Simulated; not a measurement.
Computed with an electronic-structure code on PBE0-D4/def2-TZVP structures; ΔE is electronic, products minus reactants. CCSD(T)/CBS adds triple-zeta CCSD(T) − MP2 to the extrapolated MP2 energy (def2 sets, frozen cores). This one scheme is used for every species. DFT in def2-TZVPP. Each species was taken in one conformer, which may not be the lowest.

`C[SiH](F)[SiH2]F` + `CB(N)Cl` → `N[SiH](F)[SiH2]F` + `CB(C)Cl`  (redistribution)

(1) Is it downhill or uphill in electronic energy at CCSD(T)/CBS, and by how much? (Estimate.)

(2) What do these levels give: PBE, r2SCAN, HF/def2-TZVPP, MP2/def2-TZVPP, SCS-MP2/def2-TZVPP, MP2/CBS(def2)? (An estimate is asked.)

Largest T1 diagnostic among the species: 0.012.

## Answers

(1) The program gave: Uphill: ΔE = +55.6 kJ/mol.

(2) The calculation gave: PBE 60.3, r2SCAN 57.7, HF/def2-TZVPP 54.7, MP2/def2-TZVPP 56.6, SCS-MP2/def2-TZVPP 56.4, MP2/CBS(def2) 54.9 kJ/mol.

Wall times of runs on species here: CCSD(T)/def2-TZVPP single point (4 runs), 10 s to 3.2 min each. They ran on 2 to 4 threads of AMD EPYC 7R13 or Arm Neoverse V1, plus one NVIDIA H100 GPU for one of the runs. Shared hosts and GPUs; development build.
